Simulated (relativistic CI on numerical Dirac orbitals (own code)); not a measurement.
Inner-shell lines of Es70+

These numbers are calculated, not measured: Dirac-Coulomb-Breit CI, orbitals from a KLI potential per configuration, model QED (radiative potential, 1s self-energy scaled to tabulated hydrogen-like ionisation energies), valence Slater integrals scaled by 0.9 (own radial code, finite nucleus).

Configurations in the expansion (outside the closed core 1s2 2p6 3s2 3p6 3d10): 2s²4s, 2s4s4p, 2s4s5p, 2s4p², 2s4p5p, 2s²4p. Levels of other configurations are missing.

The table holds the strongest lines. The upper levels have an inner-shell vacancy. Auger decay, open to those above the ionisation limit, is not computed, and radiative decays to configurations outside the model are missing too. Absolute energies can be off by a few tenths of a per cent, and at this charge the scaling can make term splittings too narrow, so close lines can change order. LS names give the leading component, which can be well under half, for lower levels too. Brackets number the levels in order of energy.

| λ (Å) | Upper | Lower | A (s⁻¹) | gA (s⁻¹) |
| --- | --- | --- | --- | --- |
| 0.477496 | 2s4s4p ⁴P°3/2 [5] | 2s²4s ²S1/2 [1] | 4.80e+14 | 1.92e+15 |
| 0.47743 | 2s4p² ⁴P3/2 [12] | 2s²4p ²P°3/2 [3] | 3.12e+14 | 1.25e+15 |
| 0.4774 | 2s4p² ⁴P1/2 [7] | 2s²4p ²P°1/2 [2] | 7.79e+14 | 1.56e+15 |
| 0.477392 | 2s4p² ²P1/2 [13] | 2s²4p ²P°3/2 [3] | 5.20e+14 | 1.04e+15 |
| 0.477325 | 2s4p² ²D5/2 [14] | 2s²4p ²P°3/2 [3] | 5.13e+14 | 3.08e+15 |
| 0.477272 | 2s4p² ²D3/2 [15] | 2s²4p ²P°3/2 [3] | 2.14e+14 | 8.57e+14 |
| 0.468692 | 2s4s4p ²P°3/2 [9] | 2s²4s ²S1/2 [1] | 5.10e+14 | 2.04e+15 |
| 0.468683 | 2s4p² ²P1/2 [13] | 2s²4p ²P°1/2 [2] | 5.13e+14 | 1.03e+15 |
| 0.468567 | 2s4p² ²D3/2 [15] | 2s²4p ²P°1/2 [2] | 4.83e+14 | 1.93e+15 |
| 0.468534 | 2s4p² ⁴P5/2 [16] | 2s²4p ²P°3/2 [3] | 1.33e+14 | 7.97e+14 |
| 0.468479 | 2s4p² ²P3/2 [17] | 2s²4p ²P°3/2 [3] | 7.61e+14 | 3.04e+15 |
| 0.468381 | 2s4s4p ²P°1/2 [10] | 2s²4s ²S1/2 [1] | 4.52e+14 | 9.04e+14 |
| 0.468273 | 2s4p² ²S1/2 [18] | 2s²4p ²P°3/2 [3] | 3.84e+14 | 7.69e+14 |
| 0.440238 | 2s4p5p ⁴D3/2 [22] | 2s²4p ²P°1/2 [2] | 2.26e+14 | 9.02e+14 |
| 0.440102 | 2s4s5p ⁴P°3/2 [20] | 2s²4s ²S1/2 [1] | 2.31e+14 | 9.25e+14 |
| 0.440004 | 2s4p5p ²D5/2 [34] | 2s²4p ²P°3/2 [3] | 2.29e+14 | 1.37e+15 |
| 0.43653 | 2s4p5p ²D3/2 [32] | 2s²4p ²P°1/2 [2] | 2.26e+14 | 9.05e+14 |
| 0.436487 | 2s4s5p ²P°3/2 [26] | 2s²4s ²S1/2 [1] | 1.74e+14 | 6.96e+14 |
| 0.43642 | 2s4p5p ²D5/2 [40] | 2s²4p ²P°3/2 [3] | 2.34e+14 | 1.41e+15 |
| 0.436329 | 2s4p5p ²P3/2 [42] | 2s²4p ²P°3/2 [3] | 1.71e+14 | 6.84e+14 |

Timing: the calculation behind this took 0.4 s of wall time on one thread (processor not recorded).
